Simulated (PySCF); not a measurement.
Calculation: PBE-D3(BJ)/def2-TZVP in PySCF 2.14.0. All species are isolated molecules in the gas phase. One relaxed conformer stands for a flexible species; it need not be the lowest. Excitations are Tamm–Dancoff values on a coarser integration grid. The basis has no diffuse functions, so Rydberg states are missing or too high.

Reference species (SMILES): `NC1=CC=C[SiH2]1` (neutral, multiplicity 1).

```yaml
HOMO–LUMO gap: 2.64 eV
T1 excitation (TDA): 2.20 eV
```

Changed species: `C1=CC=C[SiH]1N`.

Q: What does the change do to the HOMO–LUMO gap and T1 excitation (TDA)?

A: the HOMO–LUMO gap goes up by 0.61 eV, to 3.25 eV; the T1 excitation (TDA) rises by 0.41 eV, to 2.61 eV.
